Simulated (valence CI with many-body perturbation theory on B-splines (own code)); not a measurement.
Cn¹⁰⁷⁺: calculated level list

Level of theory: valence CI with perturbative core correlation (CI+MBPT): three valence electrons over a frozen Dirac-Fock core [He], a basis of 9 s, 9 p, 8 d, 6 f, 3 g, 1 h functions for each j, with the one-electron correlation potential Σ1 (screened to all orders), the two-electron term Σ2, the three-electron term Σ3, Breit, model QED; selected single and double excitations, second order for the rest, scaled by the run's own slope (own B-spline code, finite nucleus).

No measured spectrum was set against this ion. As an estimate, large intervals hold to a few tenths of a per cent, small ones and those within an open d or f shell to about a per cent. The start configuration was taken from a lighter ion of the sequence.

Levels 1 to 43 of 43, with energies above the lowest level, (2s^2 2p1/2) J=1/2. "Leading %" is the weight of the configuration and term that name the level; weights of strongly mixed levels are sums over their largest components and can fall short, so below about 35 % the name and the second component can differ from the true leading terms, or belong to a minority configuration. In the jj column 3d3/2^4 stands for four electrons in 3d with j = 3/2.

```csv
No.,Configuration,Term,J,E (× 10³ cm⁻¹),Leading %,Second component,g,Leading jj
1,2s²2p,²P°,1/2,0.00,100,,0.523,2s^2 2p1/2 (100 %)
2,2s2p²,⁴P,1/2,4066.7,46,33 % 2s2p² ²S,1.880,2s 2p1/2^2 (100 %)
3,2s²2p,²P°,3/2,92308,99,,1.246,2s^2 2p3/2 (99 %)
4,2s2p²,⁴P,3/2,94837,89,7 % 2s2p² ²D,1.559,2s 2p1/2 2p3/2 (100 %)
5,2s2p²,²D,5/2,95110,66,34 % 2s2p² ⁴P,1.228,2s 2p1/2 2p3/2 (100 %)
6,2s2p²,²D,3/2,96348,60,40 % 2s2p² ²P,0.919,2s 2p1/2 2p3/2 (100 %)
7,2s2p²,²P,1/2,96402,67,33 % 2s2p² ⁴P,1.274,2s 2p1/2 2p3/2 (100 %)
8,2p³,²P°,3/2,100430,50,27 % 2p³ ²D°,1.249,2p1/2^2 2p3/2 (99 %)
9,2s2p²,⁴P,5/2,187440,66,34 % 2s2p² ²D,1.367,2s 2p3/2^2 (100 %)
10,2s2p²,²S,1/2,189100,67,22 % 2s2p² ⁴P,1.856,2s 2p3/2^2 (100 %)
11,2s2p²,²P,3/2,189130,56,33 % 2s2p² ²D,1.122,2s 2p3/2^2 (100 %)
12,2p³,⁴S°,3/2,191890,56,44 % 2p³ ²D°,1.391,2p1/2 2p3/2^2 (100 %)
13,2p³,²D°,5/2,191970,100,,1.101,2p1/2 2p3/2^2 (100 %)
14,2p³,²P°,1/2,192930,100,,0.523,2p1/2 2p3/2^2 (100 %)
15,2s²3s,²S,1/2,250280,98,,1.943,2s^2 3s (98 %)
16,2s²3p,²P°,1/2,251470,95,,0.620,2s^2 3p1/2 (95 %)
17,2s2p3s,⁴P°,1/2,252650,87,12 % 2s2p3s ²P°,2.336,2s 2p1/2 3s (99 %)
18,2s2p3s,⁴P°,3/2,252880,56,44 % 2s2p3s ²P°,1.446,2s 2p1/2 3s (100 %)
19,2s2p3s,²P°,1/2,253560,96,,0.544,2s 2p1/2 3s (98 %)
20,2s2p3p,⁴D,1/2,253580,72,22 % 2s2p3p ²P,0.182,2s 2p1/2 3p1/2 (100 %)
21,2s2p3p,⁴D,3/2,253790,38,36 % 2s2p3p ²D,1.001,2s 2p1/2 3p1/2 (100 %)
22,2s2p3p,⁴P,1/2,254810,44,32 % 2s2p3p ²S,1.820,2s 2p1/2 3p1/2 (99 %)
23,2p²3s,⁴P,1/2,257400,44,32 % 2p²3s ²S,1.946,2p1/2^2 3s (97 %)
24,2p²3p,²P°,1/2,258190,48,36 % 2p²3p ⁴D°,0.607,2p1/2^2 3p1/2 (98 %)
25,2s²3p,²P°,3/2,278760,98,,1.295,2s^2 3p3/2 (98 %)
26,2s²3d,²D,3/2,279480,98,,0.762,2s^2 3d3/2 (98 %)
27,2s2p3p,⁴P,3/2,281110,33,26 % 2s2p3p ⁴D,1.389,2s 2p1/2 3p3/2 (100 %)
28,2s2p3p,²D,5/2,281370,43,40 % 2s2p3p ⁴D,1.256,2s 2p1/2 3p3/2 (100 %)
29,2s2p3p,²D,3/2,281480,43,26 % 2s2p3p ²P,1.173,2s 2p1/2 3p3/2 (100 %)
30,2s2p3p,²P,1/2,281530,44,22 % 2s2p3p ²S,1.359,2s 2p1/2 3p3/2 (100 %)
31,2s2p3d,⁴F°,3/2,281720,64,15 % 2s2p3d ²D°,0.589,2s 2p1/2 3d3/2 (100 %)
32,2s2p3d,²F°,5/2,281980,40,35 % 2s2p3d ⁴F°,0.937,2s 2p1/2 3d3/2 (100 %)
33,2s2p3d,²P°,3/2,282140,29,27 % 2s2p3d ²D°,1.052,2s 2p1/2 3d3/2 (100 %)
34,2s2p3d,⁴D°,1/2,282200,51,44 % 2s2p3d ²P°,0.468,2s 2p1/2 3d3/2 (100 %)
35,2s²3d,²D,5/2,285100,98,,1.164,2s^2 3d5/2 (98 %)
36,2p³,²P°,3/2,285210,50,28 % 2p³ ²D°,1.243,2p3/2^3 (100 %)
37,2p²3p,²P°,3/2,285650,37,18 % 2p²3p ⁴D°,1.293,2p1/2^2 3p3/2 (97 %)
38,2p²3d,²D,3/2,286200,44,31 % 2p²3d ⁴F,0.760,2p1/2^2 3d3/2 (98 %)
39,2s2p3d,⁴P°,5/2,287350,33,31 % 2s2p3d ⁴D°,1.281,2s 2p1/2 3d5/2 (100 %)
40,2s2p3d,²F°,7/2,287610,44,34 % 2s2p3d ⁴F°,1.174,2s 2p1/2 3d5/2 (100 %)
41,2s2p3d,²F°,5/2,287750,43,28 % 2s2p3d ²D°,1.049,2s 2p1/2 3d5/2 (100 %)
42,2s2p3d,²P°,3/2,287810,40,29 % 2s2p3d ²D°,1.149,2s 2p1/2 3d5/2 (99 %)
43,2p²3d,²D,5/2,291850,38,17 % 2p²3d ⁴D,1.165,2p1/2^2 3d5/2 (98 %)
```

The ionisation energy to 2s² ¹S0 of the next ion comes out as 53328 eV. All 43 levels together are meant to be complete up to 292990 × 10³ cm⁻¹.

Cost: the calculation behind this took 11 s on one thread of Arm Neoverse V1. The host was shared, so the time is rough.
